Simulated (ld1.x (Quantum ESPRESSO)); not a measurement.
## Ta: ultrasoft pseudisation with LDA (PZ), scalar-relativistic reference atom.

ld1.x (Quantum ESPRESSO) 7.5 was run on this input:

```
&input
   title='Ta', zed=73., rel=1, dft='PZ', iswitch=3,
   config='[Xe] 4f14 5d3 6s2 6p0',
   nld=4, rlderiv=2.25, eminld=-7.0, emaxld=5.0, deld=0.02
 /
 &inputp
   pseudotype=3, tm=.true., lloc=-1, rcloc=1.15,
   nlcc=.false.,
   which_augfun='PSQ', rmatch_augfun=0.80,
   file_pseudopw='Ta.UPF', file_wfcaegen='ae.wfc', file_wfcncgen='nc.wfc', file_beta='beta', file_chi='chi', file_wfcusgen='us.wfc'
 /
8
5S  1  0   2.00   0.00  1.40  1.45  0.0
6S  2  0   2.00   0.00  1.40  1.45  0.0
5P  2  1   6.00   0.00  1.90  2.05  0.0
6P  3  1   0.00   0.00  1.90  2.05  0.0
5D  3  2   3.00   0.00  1.25  1.55  0.0
5D  3  2   0.00   4.50  1.25  1.55  0.0
4F  4  3  14.00   0.00  0.70  0.85  0.0
4F  4  3   0.00  -1.45  0.70  0.85  0.0
 &test
   configts(1)='4f14 5s2 5p6 5d3 6s2 6p0'
 /
```

Command:

```bash
ld1.x < Ta.in > Ta.out
```

The program printed (shortened: banner, matrices, multipoles, cross overlaps and the repeated all-electron block are left out):

```
Program LD1 v.7.5
     --------------------------- All-electron run ----------------------------

     Ta
     scalar relativistic calculation

     atomic number is 73.00
     dft =PZ   lsd =0 sic =0 latt =0  beta=0.20 tr2=1.0E-14
     Exchange-correlation= PZ
                           (   1   1   0   0   0   0   0)
     mesh =1273 r(mesh) = 100.43799 a.u. xmin = -7.00 dx = 0.01250
     1 Ry =  13.60569312 eV, c = 137.03599908

     n l     nl                  e(Ry)          e(Ha)          e(eV)
     1 0     1S 1( 2.00)     -4947.5413     -2473.7707    -67314.7290
     2 0     2S 1( 2.00)      -850.1251      -425.0626    -11566.5414
     2 1     2P 1( 6.00)      -745.2664      -372.6332    -10139.8659
     3 0     3S 1( 2.00)      -194.7102       -97.3551     -2649.1678
     3 1     3P 1( 6.00)      -163.5280       -81.7640     -2224.9112
     4 0     4S 1( 2.00)       -39.6484       -19.8242      -539.4444
     4 1     4P 1( 6.00)       -29.4150       -14.7075      -400.2117
     3 2     3D 1(10.00)      -127.0844       -63.5422     -1729.0709
     5 0     5S 1( 2.00)        -5.3793        -2.6896       -73.1890
     5 1     5P 1( 6.00)        -2.9075        -1.4537       -39.5579
     4 2     4D 1(10.00)       -16.3170        -8.1585      -222.0035
     4 3     4F 1(14.00)        -1.8323        -0.9162       -24.9300
     5 2     5D 1( 3.00)        -0.2782        -0.1391        -3.7851
     6 0     6S 1( 2.00)        -0.4131        -0.2065        -5.6204
     6 1     6P 1( 0.00)        -0.1089        -0.0545        -1.4821

     final scf error:  8.3E-15 reached in  30 iterations

     Etot =  -31190.698092 Ry,  -15595.349046 Ha, -424371.066528 eV

     Ekin =   34267.250156 Ry,   17133.625078 Ha,  466229.689789 eV
     Encl =  -77054.293783 Ry,  -38527.146891 Ha,-1048377.075014 eV
     Eh   =   12208.123594 Ry,    6104.061797 Ha,  166099.983223 eV
     Exc  =    -611.778059 Ry,    -305.889029 Ha,   -8323.664526 eV

     normalization and overlap integrals

     s(1S/1S) =  1.000000  <r> =   0.0187  <r2> =    0.0005  r(max) =   0.0116
     s(2S/2S) =  1.000000  <r> =   0.0790  <r2> =    0.0074  r(max) =   0.0670
     s(2P/2P) =  1.000000  <r> =   0.0706  <r2> =    0.0061  r(max) =   0.0549
     s(3S/3S) =  1.000000  <r> =   0.2050  <r2> =    0.0480  r(max) =   0.1891
     s(3P/3P) =  1.000000  <r> =   0.2050  <r2> =    0.0487  r(max) =   0.1868
     s(4S/4S) =  1.000000  <r> =   0.4590  <r2> =    0.2379  r(max) =   0.4315
     s(4P/4P) =  1.000000  <r> =   0.4880  <r2> =    0.2710  r(max) =   0.4480
     s(3D/3D) =  1.000000  <r> =   0.1857  <r2> =    0.0404  r(max) =   0.1510
     s(5S/5S) =  1.000000  <r> =   1.0994  <r2> =    1.3600  r(max) =   0.9847
     s(5P/5P) =  1.000000  <r> =   1.2943  <r2> =    1.9046  r(max) =   1.1298
     s(4D/4D) =  1.000000  <r> =   0.5233  <r2> =    0.3177  r(max) =   0.4593
     s(4F/4F) =  1.000000  <r> =   0.6394  <r2> =    0.5210  r(max) =   0.4424
     s(5D/5D) =  1.000000  <r> =   2.2477  <r2> =    6.2458  r(max) =   1.5833
     s(6S/6S) =  1.000000  <r> =   3.2782  <r2> =   12.2671  r(max) =   2.7443
     s(6P/6P) =  1.000000  <r> =   4.8420  <r2> =   27.3461  r(max) =   3.8944

     ------------------------ End of All-electron run ------------------------

     --------------------- Generating US pseudopotential ---------------------

      Generating local potential from pseudized AE potential:
      Matching radius rcloc =   1.1500

      Local pseudo, rcloc= 1.144 Estimated cut-off energy=    19.03 Ry
      Wfc-us  5S rcutus= 1.433  Estimated cut-off energy=    25.32 Ry
      Wfc-us  6S rcutus= 1.433  Estimated cut-off energy=    44.74 Ry
      Wfc-us  5P rcutus= 2.033  Estimated cut-off energy=    20.65 Ry
      Wfc-us  6P rcutus= 2.033  Estimated cut-off energy=    38.09 Ry
      Wfc-us  5D rcutus= 1.544  Estimated cut-off energy=    46.32 Ry
      Wfc-us  5D rcutus= 1.544  Estimated cut-off energy=    61.45 Ry
      Wfc-us  4F rcutus= 0.848  Estimated cut-off energy=   220.22 Ry
      Wfc-us  4F rcutus= 0.848  Estimated cut-off energy=   222.75 Ry

     Q pseudized with Bessel functions
     Expected ecutrho=     918.6147 due to l1=  3   l2=  3

     ------------------- End of pseudopotential generation -------------------

     Computing logarithmic derivative in   2.26101
     Computing logarithmic derivative in   2.26101
     Computing the partial wave expansion
     R is outside the sphere for l=    0 j= 0.00
     R is outside the sphere for l=    0 j= 0.00
     R is outside the sphere for l=    1 j= 0.00
     R is outside the sphere for l=    1 j= 0.00
     R is outside the sphere for l=    2 j= 0.00
     R is outside the sphere for l=    2 j= 0.00
     R is outside the sphere for l=    3 j= 0.00
     R is outside the sphere for l=    3 j= 0.00

     ---------------------- Testing the pseudopotential ----------------------

     Ta
     scalar relativistic calculation

     atomic number is 73.00   valence charge is 27.00
     dft =PZ   lsd =0 sic =0 latt =0  beta=0.20 tr2=1.0E-14
     mesh =1273 r(mesh) = 100.43799 xmin = -7.00 dx = 0.01250

     n l     nl             e AE (Ry)        e PS (Ry)    De AE-PS (Ry)
     4 3     4F   1(14.00)       -1.83232       -1.83150       -0.00082
     1 0     5S   1( 2.00)       -5.37930       -5.37908       -0.00021
     2 1     5P   1( 6.00)       -2.90745       -2.90704       -0.00041
     3 2     5D   1( 3.00)       -0.27820       -0.27813       -0.00006
     2 0     6S   1( 2.00)       -0.41309       -0.41306       -0.00003
     3 1     6P   1( 0.00)       -0.10893       -0.10892       -0.00001

     eps = 8.6E-15  iter = 12

     Etot =  -31190.698092 Ry,  -15595.349046 Ha, -424371.066528 eV
     Etotps =  -708.199329 Ry,    -354.099665 Ha,   -9635.542747 eV

     Ekin =     323.092725 Ry,     161.546363 Ha,    4395.900473 eV
     Encl =   -1765.219911 Ry,    -882.609955 Ha,  -24017.040398 eV
     Ehrt =     671.048697 Ry,     335.524348 Ha,    9130.082637 eV
     Ecxc =     -57.650308 Ry,     -28.825154 Ha,    -784.372393 eV
     Epseu=     120.529467 Ry,      60.264733 Ha,    1639.886935 eV

     ---------------------- End of pseudopotential test ----------------------
```

The ghost test of this file was not conclusive. Its overlap operator is not positive definite in a basis up to 400 Ry (lowest eigenvalue p -0.22), so the file is unfit for use: the generalised eigenproblem breaks down once the basis is large enough, and its test numbers describe a broken file.

Generation and configuration tests took about 5.6 s on one core of a shared server CPU.

Transferability test of the new file with ld1.x, input:

```
&input
   title='Ta', zed=73., rel=1, dft='PZ', iswitch=2,
   config='[Xe] 4f14 5d3 6s2 6p0'
 /
 &test
   file_pseudo='Ta.UPF', nconf=10,
   configts(1)='4f14 5s2 5p6 5d3 6s2 6p0',
   configts(2)='4f14 5s2 5p6 5d3 6s1 6p0',
   configts(3)='4f14 5s2 5p6 5d3 6s0 6p0',
   configts(4)='4f14 5s2 5p6 5d2 6s0 6p0',
   configts(5)='4f14 5s2 5p5 5d3 6s2 6p0',
   configts(6)='4f14 5s1 5p6 5d3 6s2 6p0',
   configts(7)='4f14 5s2 5p6 5d4 6s1 6p0',
   configts(8)='4f14 5s2 5p6 5d3.5 6s1.5 6p0',
   configts(9)='4f14 5s2 5p6 5d3 6s2 6p0', lsdts(9)=1,
   configts(10)='4f14 5s2 5p6 5d3 6s1 6p0', lsdts(10)=1
 /
```

```bash
ld1.x < Ta.test.in > Ta.test.out
```

Pseudopotential blocks of its output, shortened (energy terms left out; the distinct warnings before each block abridged to one line each):

```
     ---------------------- Testing the pseudopotential ----------------------

     n l     nl             e AE (Ry)        e PS (Ry)    De AE-PS (Ry)
     4 3     4F   1(14.00)       -1.83232       -1.83150       -0.00082
     1 0     5S   1( 2.00)       -5.37930       -5.37908       -0.00021
     2 1     5P   1( 6.00)       -2.90745       -2.90704       -0.00041
     3 2     5D   1( 3.00)       -0.27820       -0.27813       -0.00006
     2 0     6S   1( 2.00)       -0.41309       -0.41306       -0.00003
     3 1     6P   1( 0.00)       -0.10893       -0.10892       -0.00001

     eps = 8.9E-15  iter = 12

     Etot =  -31190.698092 Ry,  -15595.349046 Ha, -424371.066529 eV
     Etotps =  -708.199330 Ry,    -354.099665 Ha,   -9635.542747 eV

     ---------------------- End of pseudopotential test ----------------------

          ---------------------- Testing the pseudopotential ----------------------

     n l     nl             e AE (Ry)        e PS (Ry)    De AE-PS (Ry)
     4 3     4F   1(14.00)       -2.36865       -2.36744       -0.00121
     1 0     5S   1( 2.00)       -5.91534       -5.91500       -0.00034
     2 1     5P   1( 6.00)       -3.44395       -3.44342       -0.00053
     3 2     5D   1( 3.00)       -0.79084       -0.79071       -0.00013
     2 0     6S   1( 1.00)       -0.87565       -0.87558       -0.00007
     3 1     6P   1( 0.00)       -0.49896       -0.49896       -0.00000

     eps = 2.4E-15  iter = 13

     Etot =  -31190.058534 Ry,  -15595.029267 Ha, -424362.364899 eV
     Etotps =  -707.559598 Ry,    -353.779799 Ha,   -9626.838756 eV
     dEtot_ae =       0.639558 Ry
     dEtot_ps =       0.639732 Ry,   Delta E=      -0.000174 Ry

     ---------------------- End of pseudopotential test ----------------------

          ---------------------- Testing the pseudopotential ----------------------

     n l     nl             e AE (Ry)        e PS (Ry)    De AE-PS (Ry)
     4 3     4F   1(14.00)       -2.98730       -2.98751        0.00022
     1 0     5S   1( 2.00)       -6.53253       -6.53238       -0.00014
     2 1     5P   1( 6.00)       -4.05937       -4.05984        0.00047
     3 2     5D   1( 3.00)       -1.36942       -1.36941       -0.00001
     2 0     6S   1( 0.00)       -1.37982       -1.38027        0.00045
     3 1     6P   1( 0.00)       -0.93318       -0.93355        0.00037

     eps = 2.1E-15  iter = 11

     Etot =  -31188.933361 Ry,  -15594.466681 Ha, -424347.056147 eV
     Etotps =  -706.434058 Ry,    -353.217029 Ha,   -9611.525004 eV
     dEtot_ae =       1.764730 Ry
     dEtot_ps =       1.765272 Ry,   Delta E=      -0.000541 Ry

     ---------------------- End of pseudopotential test ----------------------

          Warning: n=2, l=0 expected 1 nodes, found 2
     ---------------------- Testing the pseudopotential ----------------------

     n l     nl             e AE (Ry)        e PS (Ry)    De AE-PS (Ry)
     4 3     4F   1(14.00)       -3.91329       -3.90676       -0.00653  !
     1 0     5S   1( 2.00)       -7.44955       -7.44617       -0.00338
     2 1     5P   1( 6.00)       -4.95601       -4.95418       -0.00183
     3 2     5D   1( 2.00)       -2.16480       -2.16385       -0.00096
     2 0     6S   1( 0.00)       -2.01785       -2.18159        0.16374  !
     3 1     6P   1( 0.00)       -1.48196       -1.48483        0.00286

     eps = 3.1E-15  iter = 13

     Etot =  -31187.174739 Ry,  -15593.587370 Ha, -424323.128874 eV
     Etotps =  -704.675562 Ry,    -352.337781 Ha,   -9587.599444 eV
     dEtot_ae =       3.523353 Ry
     dEtot_ps =       3.523768 Ry,   Delta E=      -0.000415 Ry

     ---------------------- End of pseudopotential test ----------------------
```

The test run then stopped with an error in chargeps: “negative rho”.
